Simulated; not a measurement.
Final energies of PdO in kcal/mol relative to the state "triplet", each level at its own relaxed geometry (unnamed code in def2-TZVP with def2 ECPs; open shells unrestricted; singlets unrestricted at PBE, unrestricted at r2SCAN, unrestricted at B3LYP (VWN5), unrestricted at PBE0). These are local relaxations, not a global search.

A dagger marks a broken-symmetry M_S = 0 solution, which mixes the singlet with higher spin states; where it is the zero, the whole column rests on it.

The multiplicity alone is fixed; the levels may sit in different spatial states of the open shells. CCSD(T) was run as well and is left out as doubtful (T1 = 0.070).

The structure taken as zero, at PBE0/def2-TZVP with def2 ECPs:

```xyz
2

Pd     0.0339     0.0003    -0.9145
O     -0.0339    -0.0003     0.9145
```
Charge 0, spin multiplicity 3.

| state | ends at PBE0 as | PBE | r2SCAN | B3LYP (VWN5) | PBE0 |
|---|---|---|---|---|---|
| quintet | bonds of the start (C∞v) | 38.4 | 35.1 | 38.7 | ___ |
| triplet | bonds of the start (C∞v) | 0.0 | 0.0 | 0.0 | 0.0 |
| singlet | bonds of the start (C∞v) | 7.2† | 7.7† | 5.1† | 3.9† |

### Question
Estimate the withheld PBE0 energies.

### Answer

- quintet, PBE0: 37.6

Spin–orbit coupling is left out, which matters for heavy atoms.
singlet at PBE0: With <S²> = 1.01, this M_S = 0 solution mixes singlet and triplet and is not a pure singlet.
